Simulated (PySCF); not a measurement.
B(F)3(MeCN) (C2H3BF3N), SMILES CC#N.FB(F)F (of its parts, which are bonded in the computed structure), neutral, multiplicity 1. Atoms are numbered in the order given.

```xyz
10

B      0.0000     0.0000    -1.1966
F      1.3152    -0.1508    -1.4557
F     -0.5270     1.2144    -1.4557
F     -0.7882    -1.0636    -1.4557
C      0.0000     0.0000     3.2326
C      0.0000     0.0000     1.7792
N      0.0000     0.0000     0.6288
H     -0.5794     0.8580     3.6049
H      1.0328     0.0728     3.6049
H     -0.4534    -0.9308     3.6049
```
Charge 0, spin multiplicity 1.

Geometry optimised at B3LYP-D3(BJ)/def2-SVP. The structure was generated by enumeration; whether it is a known compound was not checked.

These are PBE0/def2-TZVP (PySCF) values and carry that method's errors.

Isolated molecule, no solvent.

Computed frontier levels, gap, dipole moment and polarisability:
```yaml
highest_occupied_level: -10.26 eV
lowest_empty_level: -0.70 eV
orbital_gap: 9.57 eV
dipole_moment: 8.35 D
quadrupole, principal values (traceless, Buckingham form, about the centre of nuclear charge): -8.63, -8.63, 17.25 D·Å
mean_static_polarisability: 43.6 bohr³ (6.47 Å³)
polarisability_principal_values: 35.1, 35.1, 60.7 bohr³
```
